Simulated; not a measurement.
Harmonic frequencies (cm⁻¹) at PBE0-D4/def2-TZVP from the program: 111, 249, 310, 360, 404, 444, 482, 535, 597, 599, 641, 659, 692, 718, 782, 842, 915, 923, 946, 968, 997, 1387, 2198, 2201, 2206, 2209, 2213, 2231, 3063, 3138.

Question: Which molecule is it?
A. `C1[SiH2][SiH2][SiH2]1`
B. `[SiH3]C1[SiH2][SiH2]1`
C. `[SiH3]C1OC=CO1`
D. `C=C(C)OC`

Answer: A.

Wall-clock times of runs on species here: PBE0-D4/def2-TZVP vibrational analysis (4 runs), 2.1 to 2.7 min each. They ran on 4 threads of various Arm Neoverse and Intel Xeon processors. Shared hosts; development build.
